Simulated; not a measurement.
Species: Co4+. Configuration: [Ar] 3d5 (the NIST ground configuration).

Method: scalar-relativistic Kohn-Sham, SCAN, spin-unpolarised, spherical densities, finite nucleus; meta-GGA in the generalised Kohn-Sham scheme; Fermi nuclear charge, rms radius 3.7875 fm; computed with a radial shooting solver on a logarithmic mesh with Libxc functionals.

Energy parts (hartree):
| part | energy |
|---|---|
| total | -1389.19486 |
| kinetic | 1407.33134 |
| electron-nucleus | -3275.91141 |
| Hartree | 537.27656 |
| exchange-correlation | -57.89135 |

Orbitals (lengths in bohr, moments of r in powers of bohr; r(max) is where P^2 peaks):
orbital  occ.  eigenvalue (hartree)     <r^2>   r(max)  <1/r>       <r^4>
1s          2             -282.2915  0.004250  0.03679  27.03  0.00004654
2s          2             -35.74679   0.07672   0.2128  5.833     0.01028
2p          6             -30.88754   0.06207   0.1721  5.707    0.007827
3s          2              -6.11583    0.6628   0.6644  1.862      0.6961
3p          6              -4.68734    0.7319   0.6723  1.731      0.9028
3d          5              -2.42037    0.9505   0.6427  1.452       1.903

The highest occupied level is 3d at -65.862 eV. Summed over all electrons, <r^2> = 11.00 bohr^2, which gives a Langevin (diamagnetic) susceptibility term of -8.72 x 10^-6 cm^3/mol. The electron density at the nucleus is 1.735e+04 e/bohr^3 (large components only). The density falls to 0.001 e/bohr^3 at r = 2.48 bohr. For comparison, the ionisation energy in NIST's Atomic Spectra Database is 79.5 eV (semi-empirical). In exact Kohn-Sham theory the highest level is minus the ionisation energy, but local and semilocal functionals leave it too shallow, through self-interaction and a potential that decays too fast; potentials with the right tail come closer.

Beside tabulated values, note that spin-unpolarised runs miss the spin-polarisation part of the exchange energy of open shells.

Empty levels of this run are not shown, since the potential may be unsettled where no density lies.

Run time: the run behind this took 0.08 s on one thread (processor not recorded).
